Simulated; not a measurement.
The gradient vanishes at this geometry of InF2.

```xyz
3

In     0.0000     0.0000     0.0000
F      0.0000     0.0000     2.0285
F      0.0000     0.0000    -2.0285
```
Charge 0, spin multiplicity 2.

Question: Minimum or saddle, according to PBE-D3(BJ)/def2-TZVP with def2 ECPs, unrestricted?

Answer: Saddle of order 2, 108i, 108i cm⁻¹. Vibrational wavenumbers (cm⁻¹): 108i, 108i, 447, 485. The lowest imaginary mode moves mainly F2, F3. Stepping along it and relaxing lowers the energy by 6.39 kcal/mol: the bonds are kept, in a shape that is bent, 119° (that point against this one: sorted bond angles differing by up to 61°), and the point group is then C2v (minimum). The finite-difference Hessian keeps the D3 coordination weights fixed. At the final point <S²> = 0.75. Spin–orbit coupling is left out, which matters for heavy atoms.
